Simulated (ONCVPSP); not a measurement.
An odd input for ONCVPSP 4.0.1 (Lr)

Command:

```bash
oncvpspr.x < Lr.dat > Lr.out
```

Input:

```
# ATOM AND REFERENCE CONFIGURATION
# atsym  z   nc   nv     iexc    psfile
  Lr 103.00   13    5        4      upf
#
#   n    l    f
    1    0    2.00
    2    0    2.00
    2    1    6.00
    3    0    2.00
    3    1    6.00
    3    2   10.00
    4    0    2.00
    4    1    6.00
    4    2   10.00
    4    3   14.00
    5    0    2.00
    5    1    6.00
    5    2   10.00
    5    3   14.00
    6    0    2.00
    6    1    6.00
    7    0    1.75
    7    1    1.25
#
# PSEUDOPOTENTIAL AND OPTIMIZATION
# lmax
    3
#
#   l,   rc,      ep,       ncon, nbas, qcut
    0    2.05    0.00    4    8    6.20
    1    2.65    0.00    4    8    4.50
    2    2.80    0.44    3    6    3.80
    3    1.35    0.00    4    8   14.00
#
# LOCAL POTENTIAL
# lloc, lpopt,  rc(5),   dvloc0
    5    5    1.00    3.00
#
# VANDERBILT-KLEINMAN-BYLANDER PROJECTORs
# l, nproj, debl
    0    2    3.10
    1    2    1.40
    2    1    1.30
    3    3    3.80
#
# MODEL CORE CHARGE
# icmod, fcfact, rcfact
    3    3.50    1.60
#
# LOG DERIVATIVE ANALYSIS
# epsh1, epsh2, depsh
   -4.00    5.00    0.02
#
# OUTPUT GRID
# rlmax, drl
    6.00    0.01
#
# TEST CONFIGURATIONS
# ncnf
    4
# nvcnf
#   n    l    f
    5
    5    3   14.00
    6    0    2.00
    6    1    6.00
    7    0    2.00
    7    1    1.00
#
    5
    5    3   14.00
    6    0    2.00
    6    1    6.00
    7    0    2.00
    7    1    0.00
#
    5
    5    3   14.00
    6    0    2.00
    6    1    6.00
    7    0    1.00
    7    1    0.00
#
    5
    5    3   14.00
    6    0    2.00
    6    1    6.00
    7    0    1.00
    7    1    1.00
#
```

This is an input that runs to its end, with one change: lloc set to 5. The unchanged file is no sound one. Note: ghosts flagged at negative energy: s at -205.9 eV, p3/2 at -47.9 eV, p1/2 at -1358.9 eV; GHOST(+) flagged for d5/2 at 19.8 eV, d3/2 at 36.8 eV. A true bound ghost makes a file unfit for plane-wave use.

Task: How does the run end?

Result: The program refuses the input: "test_data: must have 0 <= lloc <= lmax or lloc == 4".

```
ONCVPSP  (Optimized Norm-Conservinng Vanderbilt PSeudopotential)
relativistic version 4.0.1

test_data: must have 0 <= lloc <= lmax or lloc == 4
ERROR: test_data found   1 ERROR; stopping
```
